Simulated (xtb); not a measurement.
F₂OS, charge +1, doublet, geometry from GFN2-xTB (a state made from the parent by changing its charge; the spin is typed, not shown lowest).

The xtb input:
```
$ xtb mol.xyz --gfn 0 --chrg 1 --uhf 1 --alpb acetone --json

# file mol.xyz
4

O      1.41277745    -0.15274416    -0.32845099
S      0.17532783    -0.00614867     0.32891486
F     -0.66462846     1.26381023    -0.18763295
F     -0.90286763    -1.11710668    -0.10514814
```

Q: Predict the total energy from GFN0-xTB with ALPB(acetone) run with xtb 6.7.1.

A: -12.3846 Eh. The solvation free energy is reported as zero for this run, which is not physical for a cation in acetone, so this total energy is no guide to the solvent's effect.

Q: Predict the partial charges in atom order from GFN0-xTB with ALPB(acetone).

A: O1 0.05, S2 1.03, F3 -0.04, F4 -0.04
